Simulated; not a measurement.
Program: an electronic-structure code.

Input file:

```yaml
crystal:
  lattice:
    - [7.398, 0.0, 0.0]
    - [-3.699, 6.406856, 0.0]
    - [0.0, 0.0, 11.0]
  atoms:
    - { symbol: C, position: [0.00015799, -0.00458149, 0.07926203] }
    - { symbol: C, position: [0.22215331, 0.10642125, 0.0792797] }
    - { symbol: C, position: [-0.0011417, 0.32967709, 0.07912242] }
    - { symbol: C, position: [0.22341155, 0.44196237, 0.07924286] }
    - { symbol: C, position: [0.00111385, 0.66429566, 0.07922225] }
    - { symbol: C, position: [0.221197, 0.77436808, 0.07926613] }
    - { symbol: C, position: [0.3322259, -0.00363856, 0.07924033] }
    - { symbol: C, position: [0.55683078, 0.1086753, 0.07910324] }
    - { symbol: C, position: [0.33444556, 0.33096869, 0.07926752] }
    - { symbol: C, position: [0.554553, 0.44102678, 0.07922471] }
    - { symbol: C, position: [0.33349294, 0.66206492, 0.07925959] }
    - { symbol: C, position: [0.55551436, 0.77310495, 0.07922611] }
    - { symbol: C, position: [0.66780345, -0.00232582, 0.07911541] }
    - { symbol: C, position: [0.88787248, 0.10772636, 0.07917597] }
    - { symbol: C, position: [0.66685674, 0.3287221, 0.07908842] }
    - { symbol: C, position: [0.88881871, 0.43970971, 0.07911052] }
    - { symbol: C, position: [0.66554932, 0.66302676, 0.07924557] }
    - { symbol: C, position: [0.89010904, 0.77532814, 0.07924835] }
    - { symbol: Cl, position: [0.59592751, 0.1667652, 0.42866076] }
    - { symbol: Cl, position: [0.8798967, 0.42156993, 0.43018373] }
basis:
  ecutwfc: 420.0
kpoints:
  mp_grid: { grid: [2, 2, 1] }
hamiltonian:
  xc: pbesol
  pseudopotentials: { kind: paw, paw: { folder: soft_1 } }
scf:
  occupations: { method: gaussian, width: 0.05 }
  lower_state_search: "off"
  max_iter: 66
neb:
  images: 3
  f_tol: 0.05
  initial_path: idpp
  max_iterations: 8
  final_atoms:
    - { symbol: C, position_ang: [0.00113678, -0.00232582, 0.07911541] }
    - { symbol: C, position_ang: [0.22120581, 0.10772636, 0.07917597] }
    - { symbol: C, position_ang: [0.00019007, 0.3287221, 0.07908842] }
    - { symbol: C, position_ang: [0.22215204, 0.43970971, 0.07911052] }
    - { symbol: C, position_ang: [-0.00111735, 0.66302676, 0.07924557] }
    - { symbol: C, position_ang: [0.22344237, 0.77532814, 0.07924835] }
    - { symbol: C, position_ang: [0.33349132, -0.00458149, 0.07926203] }
    - { symbol: C, position_ang: [0.55548664, 0.10642125, 0.0792797] }
    - { symbol: C, position_ang: [0.33219163, 0.32967709, 0.07912242] }
    - { symbol: C, position_ang: [0.55674488, 0.44196237, 0.07924286] }
    - { symbol: C, position_ang: [0.33444718, 0.66429566, 0.07922225] }
    - { symbol: C, position_ang: [0.55453033, 0.77436808, 0.07926613] }
    - { symbol: C, position_ang: [0.66555923, -0.00363856, 0.07924033] }
    - { symbol: C, position_ang: [0.89016411, 0.1086753, 0.07910324] }
    - { symbol: C, position_ang: [0.66777889, 0.33096869, 0.07926752] }
    - { symbol: C, position_ang: [0.88788633, 0.44102678, 0.07922471] }
    - { symbol: C, position_ang: [0.66682627, 0.66206492, 0.07925959] }
    - { symbol: C, position_ang: [0.88884769, 0.77310495, 0.07922611] }
    - { symbol: Cl, position_ang: [0.92926084, 0.1667652, 0.42866076] }
    - { symbol: Cl, position_ang: [1.21323003, 0.42156993, 0.43018373] }
  order_check: true
```

Command:

```bash
$ dft run input.yaml --threads 1 --pin off --max-ram 3072MiB --backend cpu --events-out ev --progress --plain --runs-dir out
```

Question: What happens when this is run?

Answer: The program refused the input.

```
Error: 20 input errors — fix all and re-run
  1. invalid value for `neb.final_atoms`: atom 0 takes position alone, and under basis.gaussian position_ang alone
  2. invalid value for `neb.final_atoms`: atom 1 takes position alone, and under basis.gaussian position_ang alone
  3. invalid value for `neb.final_atoms`: atom 2 takes position alone, and under basis.gaussian position_ang alone
  4. invalid value for `neb.final_atoms`: atom 3 takes position alone, and under basis.gaussian position_ang alone
  5. invalid value for `neb.final_atoms`: atom 4 takes position alone, and under basis.gaussian position_ang alone
  6. invalid value for `neb.final_atoms`: atom 5 takes position alone, and under basis.gaussian position_ang alone
  7. invalid value for `neb.final_atoms`: atom 6 takes position alone, and under basis.gaussian position_ang alone
[...]
 18. invalid value for `neb.final_atoms`: atom 17 takes position alone, and under basis.gaussian position_ang alone
 19. invalid value for `neb.final_atoms`: atom 18 takes position alone, and under basis.gaussian position_ang alone
 20. invalid value for `neb.final_atoms`: atom 19 takes position alone, and under basis.gaussian position_ang alone
```

Time and hardware: the PBEsol path search behind this (20 atoms in its input) lasted 0.03 s of wall time on one thread of Arm Neoverse V1. The host was shared, so the time is rough. The program was a development build.
